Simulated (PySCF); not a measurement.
Ranking problems on computed properties.

Each SMILES stands for a single optimised conformer of the isolated species, non-relativistic unless stated; the electronic structure was computed with PySCF and density fitting.

Dipoles, sizes and rotational constants follow the conformer. The torsions of the flexible species, by atom-mapped SMILES:
- `[CH3:1][c:2]1[n:3][n:4]([SiH:5]([CH3:6])[CH3:7])[cH:8][p:9]1`: N3–N4–Si5–C6 60°
- `[CH3:1][SiH:2]([CH3:3])[n:4]1[cH:5][p:6][cH:7][n:8]1`: C1–Si2–N4–C5 -120°
- `[CH2:1]=[C:2]([CH:3]=[O:4])[SiH2:5][CH2:6][CH2:7][CH3:8]`: C1–C2–C3–O4 179°, C1–C2–Si5–C6 -1°, C2–Si5–C6–C7 -171°, Si5–C6–C7–C8 -63°
- `[cH:1]1[cH:2][o:3][c:4](-[c:5]2[cH:6][cH:7][cH:8][s:9]2)[cH:10]1`: O3–C4–C5–C6 0°
- `[F:1][CH:2]([F:3])[O:4][CH2:5][O:6][SiH:7]1[CH2:8][CH2:9][CH2:10]1`: F1–C2–O4–C5 -156°, C2–O4–C5–O6 62°, O4–C5–O6–Si7 55°, C5–O6–Si7–C8 179°

The conformers of `C=C[SiH]1CCOCC1`, `COCCOCCOC`, `O=S1(=O)CCC(N[SiH3])CC1`, `C=C(OCC)[SiH2]OC(C)=S` and `CC/C=C(/CCF)[SiH2]O` aren't listed.

Problem. Rank by dipole moment, highest first (PBE0/pcSseg-1 at GFN2-xTB geometries).
A. `C1=COC(C2=CC=CS2)=C1`
B. `C=C(C=O)[SiH2]CCC`
C. `Cc1nn([SiH](C)C)cp1`
D. `n1([SiH](C)C)ncpc1`
E. `FC(F)OCO[SiH]1CCC1`

Solution. B (3.38 D), D (2.83 D), E (2.59 D), C (2.43 D), A (0.19 D).

Problem. Rank by HOMO–LUMO gap, lowest first (PBE0/pcSseg-1 at GFN2-xTB geometries).
A. `C=C[SiH]1CCOCC1`
B. `c1coc(-c2cccs2)c1`
C. `C=C(C=O)[SiH2]CCC`
D. `COCCOCCOC`

Solution. B (4.70 eV), C (5.62 eV), A (6.73 eV), D (8.91 eV).

Problem. Give the two extremes of that set in kcal/mol.

Solution. `c1coc(-c2cccs2)c1`: 108 kcal/mol; `COCCOCCOC`: 206 kcal/mol.

Problem. Rank by smallest rotational constant, lowest first (GFN2-xTB).
A. `FC(F)OCO[SiH]1CCC1`
B. `C[SiH](C)N1C=PC=N1`
C. `C=C(C=O)[SiH2]CCC`
D. `c1coc(-c2cccs2)c1`

Solution. A (0.480 GHz), D (0.632 GHz), C (0.689 GHz), B (0.826 GHz).

Problem. Rank by HOMO energy, lowest first (PBE0/pcSseg-1 at GFN2-xTB geometries).
A. `C=C(OCC)[SiH2]OC(C)=S`
B. `s1c(-c2ccco2)ccc1`
C. `CC/C=C(/CCF)[SiH2]O`
D. `C[SiH](C)n1cpcn1`
E. `C=C(C=O)[SiH2]CCC`
F. `C1CS(CCC1N[SiH3])(=O)=O`

Solution. E (-7.56 eV), F (-7.27 eV), C (-7.10 eV), D (-6.87 eV), A (-6.14 eV), B (-5.87 eV).

Problem. Give the two extremes of that set in hartree.

Solution. `C=C(C=O)[SiH2]CCC`: -0.278 Eh; `c1coc(-c2cccs2)c1`: -0.216 Eh.

Timing: 10 timed runs behind this (PBE0/pcSseg-1 NMR shielding; inputs of 16 to 23 atoms) needed 31 s to 2.1 min of wall time each (median 50 s), on one thread of various Arm Neoverse and Intel Xeon processors (where recorded). Some hosts were shared, so the times are rough.
